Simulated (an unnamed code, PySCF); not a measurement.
NO, charge -1, triplet, geometry from GFN2-xTB (a state made from the parent by changing its charge; the spin is typed, not shown lowest) (a gas-phase anion, which may not be bound at this level). Base run: CASSCF(4,4)/STO-3G (PySCF).

The PySCF input:
```python
from pyscf import gto, scf, mcscf
import numpy

mol = gto.Mole()
mol.atom = '''
    N    -0.00000000   -0.00000000   -0.69049312
    O     0.00000000    0.00000000    0.60418148
'''
mol.basis = 'sto-3g'
mol.charge = -1
mol.spin = 2
mol.verbose = 4
mol.build()

mf = scf.ROHF(mol)
mf.kernel()
mc = mcscf.CASSCF(mf, 4, 4)
mc.fix_spin_(ss=2.0)
mc.kernel()
occ = numpy.linalg.eigvalsh(mc.fcisolver.make_rdm1(mc.ci, mc.ncas, mc.nelecas))[::-1]
ss = mc.fcisolver.spin_square(mc.ci, mc.ncas, mc.nelecas)[0]
print('natural occupations', occ.round(4), ' <S^2>', round(ss, 4))
```

Programs used: unnamed code, PySCF; a row that names a program was run with it.

Each row names what was changed in the base input (with any setting that the change needs).

```
change                                                ΔE vs base (kcal/mol)  natural occupations  <S^2> of the state
----------------------------------------------------  ---------------------  -------------------  ------------------
base                                                                  0.000  1.98 1.00 1.00 0.02                2.00
solver = newton                                                       0.000  1.98 1.00 1.00 0.02                2.00
code = unnamed                                                         0.000                    -                   -
code = unnamed; correction = SC-NEVPT2, all electrons                 -28.63                    -                   -
orbitals = fixed (CASCI); correction = SC-NEVPT2                          ?  1.99 1.00 1.00 0.01                2.00
state_average = 2 states                                               5.00                    -                   -
active space = 8 electrons, 6 orbitals                                    ?                    ?                2.00
conv_tol = 1e-5                                                       0.000  1.98 1.00 1.00 0.02                2.00
active space = 2 electrons, 3 orbitals                                    ?                    ?                2.00
correction = SC-NEVPT2                                               -28.63  1.98 1.00 1.00 0.02                2.00
orbitals = fixed (CASCI)                                               5.06  1.99 1.00 1.00 0.01                2.00
```

Task: Fill in the missing entries.

Result: 
- orbitals = fixed (CASCI); correction = SC-NEVPT2, ΔE vs base (kcal/mol): -27.85
- active space = 8 electrons, 6 orbitals, ΔE vs base (kcal/mol): -38.05
- active space = 8 electrons, 6 orbitals, natural occupations: 1.97 1.97 1.96 1.03 1.03 0.04
- active space = 2 electrons, 3 orbitals, ΔE vs base (kcal/mol): 13.05
- active space = 2 electrons, 3 orbitals, natural occupations: 1.00 1.00 0.00

Active orbitals are taken around the Fermi level unless the row says otherwise; CASSCF can end in different local minima, and two programs can end on different orbitals. State-averaged rows give the lowest state.

Open shells are given as the SCF converged; they aren't shown to be the lowest states, and a large step between rows can be another state.

A gas-phase anion may not be bound at this level; its values then depend on the basis.
